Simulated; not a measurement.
# Which isomer of CH6BFSn gives these data?

These gas-phase data were calculated for one isomer of CH6BFSn at BLYP-D3(BJ)/def2-SVP (harmonic, unscaled wavenumbers; equilibrium rotational constants with average atomic masses):

- rotational constants: 11.34, 1.516, 1.433 GHz
- all wavenumbers above 1500 cm⁻¹: 3070, 2995, 2523, 1849, 1842, 1822
- dipole moment: 1.74 D (PBE0/def2-TZVPD)

Candidates:

(1) `[BH3-][Sn+]([CH3])[F]`, a singlet
(2) `FB[CH2][SnH3]`, a singlet

Q: Which candidate do the data belong to?

A: Candidate (2). The band at 1849 cm⁻¹ lies where the Sn–H stretch is expected; (1) has no mode between 1650 and 2000 cm⁻¹.

The same quantities for all candidates:

```
     rotational constants (GHz)         wavenumbers above 1500 cm⁻¹  dipole (D)  E above the lowest, BLYP-D3(BJ)/def2-SVP (kcal/mol)
(1)          5.489, 3.408, 2.21  3083, 3060, 2959, 2567, 2475, 2299        3.51                                                 15.1
(2)         11.34, 1.516, 1.433  3070, 2995, 2523, 1849, 1842, 1822        1.74                                                  0.0
```

Harmonic stretches to hydrogen usually lie a few per cent above observed fundamentals. Each candidate is one conformer. Atoms past krypton carry core potentials. Programs: an electronic-structure code.

Cost: 7 timed runs behind this (inputs of 10 atoms) needed 4.2 to 31 s of wall time each (median 13 s), on 2 threads of Intel Xeon 6975P-C (Granite Rapids). Launch command: `dft run input.yaml --threads 2 --pin off --max-ram 4350MiB --events-out events.jsonl --progress --plain --runs-dir runs`. The hosts were shared, and the program was a development build.
